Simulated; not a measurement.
Ideal-gas functions of `NB[SiH2]Cl` at 400 K and 1 bar, from a frequency run at PBE0-D4/def2-TZVP.

Molar mass 93.4 g/mol, point group C1 (symmetry number 1), electronic degeneracy 1, moments of inertia 46.342, 261.947, 285.584 u Å². Harmonic wavenumbers (cm⁻¹, unscaled): 50, 144, 223, 452, 539, 587, 622, 667, 705, 825, 900, 920, 945, 1145, 1371, 1649, 2194, 2215, 2609, 3594, 3686.

Use S(trans) = R[1.5 ln M + 2.5 ln T − 1.1517]; rotational temperatures θ = 24.2544 K / I; S(rot) = R[ln(√π/σ · √(T³/θAθBθC)) + 1.5]; for each mode x = 1.438777 ν̃/T, S = R[x/(eˣ − 1) − ln(1 − e⁻ˣ)] and H = RT x/(eˣ − 1); 1 cm⁻¹ = 0.0119627 kJ/mol; R = 8.31446 J/(mol·K).

Q: By hand: the entropy, in J/(mol·K).

A: Translation 171.5. Rotation: θ = 0.5234, 0.0926, 0.0849 K, giving 114.8. Vibration, mode by mode: 22.59, 13.88, 10.37, 5.13, 4.00, 3.49, 3.16, 2.78, 2.50, 1.78, 1.43, 1.35, 1.26, 0.70, 0.36, 0.15, 0.03, 0.03, 0.01, 0.00, 0.00, in all 75.0. Electronic 0.0. Sum 361.3 J/(mol·K).

Q: By hand: H − E and G − E in kJ/mol, counted from the electronic energy.

A: Zero-point energy ½ × 26042 × 0.0119627 = 155.8; thermal vibration 15.7; translation, rotation and pV give 4 RT = 13.3. H − E = 184.8 kJ/mol, and G − E = 184.8 − 400 × 361.3/1000 = 40.3 kJ/mol.

Vibration gives 21 % of the entropy, 36.5 J/(mol·K) of it from the modes under 150 cm⁻¹: soft modes count most, and the harmonic formula is weakest for them. The sum counts one conformer and one mirror image; others add a mixing term.

Wall-clock times of runs on this molecule (9 atoms): PBE0-D4/def2-TZVP relaxation, 29 s; PBE0-D4/def2-TZVP vibrational analysis, 2 min. They ran on 2 threads of Arm Neoverse V2. The hosts were shared, and the program was a development build.
